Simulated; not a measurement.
A nudged elastic band was laid between two geometries of CH$_{5}$BFN (9 atoms, charge 0, multiplicity 1).

The calculation used UKS PBE0-D4/6-31G* in the program.

```yaml
movable_images: 9
climbing_image: yes
spring: 5.0 eV/Å²
optimiser: quadratic models (default)
start_path: through a guess of the saddle point
force_threshold: 0.05 eV/Å
iteration_limit: 60
end_points: relaxed
```

Image 0:

```xyz
9
Properties=species:S:1:pos:R:3
B 0.032 0.295 0.472
N 1.416 0.127 0.330
C -1.025 -0.289 -0.535
H -0.583 -0.892 -1.335
F -0.397 1.003 1.536
H 1.831 -0.375 -0.437
H 2.079 0.518 0.982
H -1.594 0.524 -1.004
H -1.759 -0.910 -0.008
```

Image 10:

```xyz
9
Properties=species:S:1:pos:R:3
B -0.351 0.034 0.550
N 1.161 -0.113 -0.006
C -1.388 0.135 -0.414
H 1.598 -0.985 0.299
F -0.264 0.026 1.911
H 1.132 -0.102 -1.024
H 1.762 0.648 0.313
H -1.215 0.118 -1.490
H -2.435 0.238 -0.139
```

(1) Which bonds break or form, and what moves?

(2) Give the energies along the band, and the barrier.

(3) What is the geometry of the highest image?

The band took 14 iterations and about 3 core-minutes.

## Answers

(1) Bonds broken: C3–H4. Bonds formed: N2–H4.

(2) It converged. The highest image is number 5 of 0 to 10, 82.2 kcal/mol above the first end and 22.2 kcal/mol above the last; the last end lies 59.9 kcal/mol above the first. The profile has 2 maxima (images 5, 7) with wells between them (image 6): this band takes more than one step, which may be the mechanism or a detour left from its start path. Neighbouring images differ by up to 2.1 eV, so the band resolves the path poorly. A vibrational analysis at the climbing image gives one clearly imaginary mode, 1619i cm⁻¹: a first-order saddle point. The orbitals stay closed-shell, which can raise the energy where a bond breaks towards radicals; this wasn't checked here.

```json
{"image": "0", "path coordinate (Å)": "0.00", "energy (kcal/mol)": "0.0", "C3–H4 (Å)": "1.09", "N2–H4 (Å)": "2.79"}
{"image": "1", "path coordinate (Å)": "0.72", "energy (kcal/mol)": "0.4", "C3–H4 (Å)": "1.10", "N2–H4 (Å)": "2.84"}
{"image": "2", "path coordinate (Å)": "1.44", "energy (kcal/mol)": "0.7", "C3–H4 (Å)": "1.10", "N2–H4 (Å)": "2.96"}
{"image": "3", "path coordinate (Å)": "2.16", "energy (kcal/mol)": "7.2", "C3–H4 (Å)": "1.10", "N2–H4 (Å)": "2.65"}
{"image": "4", "path coordinate (Å)": "2.89", "energy (kcal/mol)": "33.1", "C3–H4 (Å)": "1.13", "N2–H4 (Å)": "2.05"}
{"image": "5", "path coordinate (Å)": "3.61", "energy (kcal/mol)": "82.2", "C3–H4 (Å)": "1.58", "N2–H4 (Å)": "1.28"}
{"image": "6", "path coordinate (Å)": "4.55", "energy (kcal/mol)": "61.8", "C3–H4 (Å)": "2.43", "N2–H4 (Å)": "1.02"}
{"image": "7", "path coordinate (Å)": "5.50", "energy (kcal/mol)": "62.7", "C3–H4 (Å)": "2.99", "N2–H4 (Å)": "1.02"}
{"image": "8", "path coordinate (Å)": "6.44", "energy (kcal/mol)": "61.2", "C3–H4 (Å)": "2.70", "N2–H4 (Å)": "1.02"}
{"image": "9", "path coordinate (Å)": "7.39", "energy (kcal/mol)": "61.0", "C3–H4 (Å)": "3.02", "N2–H4 (Å)": "1.02"}
{"image": "10", "path coordinate (Å)": "8.33", "energy (kcal/mol)": "59.9", "C3–H4 (Å)": "3.27", "N2–H4 (Å)": "1.02"}
```

(3) 
```xyz
9
Properties=species:S:1:pos:R:3:forces:R:3
B -0.216 0.418 0.527 0.00 0.00 -0.01
N 1.196 0.018 -0.025 0.00 0.00 0.00
C -1.201 -0.173 -0.378 0.00 0.00 0.00
H 0.251 -0.794 -0.305 0.00 0.00 0.00
F -0.270 0.821 1.802 0.00 0.00 0.00
H 1.648 0.592 -0.730 0.00 0.00 0.00
H 1.864 -0.322 0.658 0.00 0.00 0.00
H -1.039 -0.202 -1.457 0.00 0.00 0.00
H -2.234 -0.358 -0.092 0.00 0.00 0.00
```

The run took 100 s on 2 threads of AMD EPYC 9R45 96-Core Processor (Zen 5) (shared host), peak memory 0.19 GiB.
